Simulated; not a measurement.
Program: an electronic-structure code.

Input:

```yaml
crystal:
  periodic: [false, false, false]
  atoms:
    - { symbol: Zr, position_ang: [-0.16035, -0.018787, 0.182737] }
    - { symbol: "N", position_ang: [0.095651, -0.119027, 2.252567] }
    - { symbol: H, position_ang: [-0.510401, 0.158196, 3.003663] }
    - { symbol: H, position_ang: [1.007701, -0.277157, 2.647624] }
    - { symbol: O, position_ang: [1.685845, -0.118172, -0.391801] }
    - { symbol: H, position_ang: [2.547678, -0.259828, -0.734069] }
    - { symbol: "N", position_ang: [-0.804625, 1.699924, -0.768007] }
    - { symbol: H, position_ang: [-1.701113, 2.133835, -0.636937] }
    - { symbol: H, position_ang: [-0.250821, 2.277307, -1.375934] }
    - { symbol: "N", position_ang: [-1.117024, -1.750818, -0.60104] }
    - { symbol: H, position_ang: [-0.93243, -2.682157, -0.265666] }
    - { symbol: H, position_ang: [-1.376465, -1.833636, -1.570656] }
    - { symbol: O, position_ang: [-2.534639, 0.065473, 0.948539] }
    - { symbol: H, position_ang: [-2.675112, -0.766412, 0.495891] }
    - { symbol: H, position_ang: [-2.754394, -0.070539, 1.858989] }
basis:
  gaussian: { orbitals: def2-SVP }
hamiltonian:
  xc: hf
neb:
  order_check: false
  images: 7
  f_tol: 0.5
  max_iterations: 8
  final_atoms:
    - { symbol: Zr, position_ang: [-0.64432792, -0.44004104, 0.07486517] }
    - { symbol: "N", position_ang: [-0.31132409, 0.75779635, 2.29783954] }
    - { symbol: H, position_ang: [0.43789372, 0.29837188, 2.78878204] }
    - { symbol: H, position_ang: [-0.11376967, 1.74402017, 2.29320909] }
    - { symbol: O, position_ang: [1.15897909, -1.12533199, 0.43383301] }
    - { symbol: H, position_ang: [2.07365579, -1.33331771, 0.41605672] }
    - { symbol: "N", position_ang: [-0.92519475, 1.52052592, -0.58676129] }
    - { symbol: H, position_ang: [-1.10498892, 2.35882114, -0.06479135] }
    - { symbol: H, position_ang: [-0.94665986, 1.75578483, -1.56380935] }
    - { symbol: "N", position_ang: [-0.96563123, -1.38302699, -1.74370253] }
    - { symbol: H, position_ang: [-1.76612241, -1.28940125, -2.34513687] }
    - { symbol: H, position_ang: [-0.33751407, -2.04503534, -2.16468056] }
    - { symbol: O, position_ang: [-2.10752976, -1.15619786, 1.22726919] }
    - { symbol: H, position_ang: [-2.76745012, -1.8247727, 1.16734889] }
  initial_path: idpp
```

Launched with:

```bash
$ dft run input.yaml --threads 4 --pin off --max-ram 5120MiB --backend cpu --events-out ev --progress --plain --runs-dir out
```

Problem. What does the program answer?

Solution. The program refused the input.

```
Error: invalid value for `neb.final_atoms`: lists 14 atoms but crystal.atoms has 15 — the final endpoint must contain the same atoms in the same order
```

The run behind this (15 atoms in its input) lasted 0.02 s of wall time on 4 threads of Intel Xeon 6975P-C (Granite Rapids). The host was shared, and the program was a development build.
